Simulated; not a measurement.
The input:
Input:
```yaml
crystal:
  periodic: [false, false, false]
  atoms:
    - {symbol: F, position_ang: [-0.86134566, -0.63254016, -1.02874238]}
    - {symbol: C, position_ang: [-0.35035604, -0.00774362, 0.01889747]}
    - {symbol: F, position_ang: [-0.84407447, 1.21875581, 0.05006863]}
    - {symbol: F, position_ang: [-0.74576507, -0.64039210, 1.11088556]}
    - {symbol: Cl, position_ang: [1.42134135, 0.03141469, -0.07666418]}
basis:
  gaussian:
    orbitals: STO-3G
magnetization: {spin_polarized: false}
correlation: {method: ccsd_t}
```

Task: What does this run give for the MP2 correlation energy, T1 diagnostic, coupled-cluster correlation energy (without the perturbative part)?

Result: 
The MP2 correlation energy is -0.1077 Eh. The T1 diagnostic comes out as 0.009 and the coupled-cluster correlation energy (without the perturbative part) comes out as -0.1315 Eh.
